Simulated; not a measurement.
Total energies of CdCl2 from the program at PBE-D4/def2-TZVP, gas phase (1 Eh = 27.2114 eV = 2625.5 kJ/mol). The reference geometry is relaxed at PBE0-D4/def2-TZVP.

```xyz
3

Cd    0.000    0.000    0.001
Cl    1.936   -0.483   -1.071
Cl   -1.936    0.483    1.070
```

| state | geometry | energy (Eh) |
| --- | --- | --- |
| charge 0 singlet | reference | -1087.91918 |
| charge 1 doublet | reference | -1087.53001 |
| charge 1 doublet | relaxed at PBE0-D4/def2-TZVP | -1087.53075 |
| free Cd atom (singlet) | – | -167.78889 |
| free Cl atom (doublet) | – | -459.95840 |

In the def2 sets Cd takes a core potential; there is no spin–orbit coupling.

(1) Work out the vertical ionisation energy to the doublet.

(2) How much does the charge 1 doublet relax, and what is the adiabatic ionisation energy?

(3) What is the binding energy per atom against free atoms?

(1) E(charge 1 doublet) − E(charge 0 singlet) = -1087.53001 − (-1087.91918) = 0.38917 Eh = 10.59 eV. For comparison, −ε of the highest occupied level is 7.53 eV at this level, 3.06 eV less.

(2) Relaxation: -1087.53001 − (-1087.53075) = 0.00074 Eh = 0.02 eV. Adiabatic ionisation energy: 0.38843 Eh = 10.57 eV, without zero-point energy. 

(3) Atoms: 1 × (-167.78889) + 2 × (-459.95840) = -1087.70569 Eh. Binding: -1087.70569 − (-1087.91918) = 0.21349 Eh = 5.81 eV, or 1.94 eV for each of 3 atoms (no zero-point energy, no counterpoise term).

At PBE-D4/def2-TZVP the gap within one spin of the charge 1 doublet nearly closes, so an electron or hole may be smeared out by delocalisation error. At PBE-D4/def2-TZVP the gap within one spin of the relaxed charge 1 doublet nearly closes, so an electron or hole may be smeared out by delocalisation error.

Timing: 3 timed runs behind this (PBE-D4/def2-TZVP single point; inputs of 3 atoms) needed 0.7 to 4.8 s of wall time each, on 4 threads of Arm Neoverse V1. Launch command: `dft run in.yaml --threads 4 --pin off --events-out ev --progress --plain --max-ram 3916MiB`. The hosts were shared, and the program was a development build.
